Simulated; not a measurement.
Reactions of `C=CN[SiH2]S`.

Isolated molecules relaxed with PBE0-D4/def2-TZVP; ΔE leaves out vibrations. CBS: MP2 limit from def2 TZ/QZ plus the TZ coupled-cluster correction, frozen cores. This one scheme is used for every species. Functionals use def2-TZVPP. B3LYP here is the variant with VWN-RPA as its local correlation; programs differ in this. For Ga, Se outer-core shells are correlated without core-valence functions, which leaves a few kJ/mol of doubt a bond. Scalar relativity is left out up to krypton. Each species was taken in one conformer, which may not be the lowest.

```json
{"reaction": "`C=CN[SiH2]S` + `C=C[SiH2][AlH2]` → `C=C[SiH2]S` + `C=CN[SiH2][AlH2]`", "CCSD(T)/CBS(def2) (kJ/mol)": "?"}
{"reaction": "`C=CN[SiH2]S` + `CC(O)F` → `OC(F)[SiH2]S` + `C=CNC`", "CCSD(T)/CBS(def2) (kJ/mol)": "?"}
{"reaction": "`C=CN[SiH2]S` + `[SiH3][GaH][Cl]` → `C=CN[SiH2]Cl` + `[SiH3][GaH][SH]`", "CCSD(T)/CBS(def2) (kJ/mol)": "-19"}
{"reaction": "`C=CN[SiH2]S` + `COCO` → `OCO[SiH2]S` + `C=CNC`", "CCSD(T)/CBS(def2) (kJ/mol)": "?"}
{"reaction": "`C=CN[SiH2]S` + `CCN` → `C=CNCC` + `N[SiH2]S`", "CCSD(T)/CBS(def2) (kJ/mol)": "-5"}
{"reaction": "`C=CN[SiH2]S` + `[BH2][GaH2]` → `S[SiH2][GaH2]` + `BNC=C`", "CCSD(T)/CBS(def2) (kJ/mol)": "-120"}
{"reaction": "`C=CN[SiH2]S` + `C[SiH](F)[SiH2]Cl` → `C[SiH](F)[SiH2]S` + `C=CN[SiH2]Cl`", "CCSD(T)/CBS(def2) (kJ/mol)": "-5"}
{"reaction": "`C=CN[SiH2]S` + `BC(=C)Cl` → `C=C(Cl)[SiH2]S` + `BNC=C`", "CCSD(T)/CBS(def2) (kJ/mol)": "-71"}
{"reaction": "`C=CN[SiH2]S` + `N=C[SeH]` → `C=C/N=C\\[SeH]` + `N[SiH2]S`", "CCSD(T)/CBS(def2) (kJ/mol)": "-10"}
```

Task: Fill in the missing values. (Estimate.)

Result: the program gave: `C=CN[SiH2]S` + `C=C[SiH2][AlH2]` → `C=C[SiH2]S` + `C=CN[SiH2][AlH2]`: -43.0 kJ/mol; `C=CN[SiH2]S` + `CC(O)F` → `OC(F)[SiH2]S` + `C=CNC`: +138.3 kJ/mol; `C=CN[SiH2]S` + `COCO` → `OCO[SiH2]S` + `C=CNC`: -50.3 kJ/mol.

Largest T1 diagnostic: 0.016, for `C=CN[SiH2][AlH2]`.

Wall-clock times of runs on species here (6 to 14 atoms): PBE0-D4/def2-TZVPP single point (24 runs), 1.2 to 10 s each on 2 to 4 threads, plus one NVIDIA H100 GPU for one of the runs; PBE0-D4/def2-TZVP vibrational analysis (17 runs), 33 s to 3.9 min each on 2 to 4 threads. They ran on various AMD EPYC, Arm Neoverse and Intel Xeon processors (where recorded). Some hosts and some GPUs were shared, and the program was a development build.
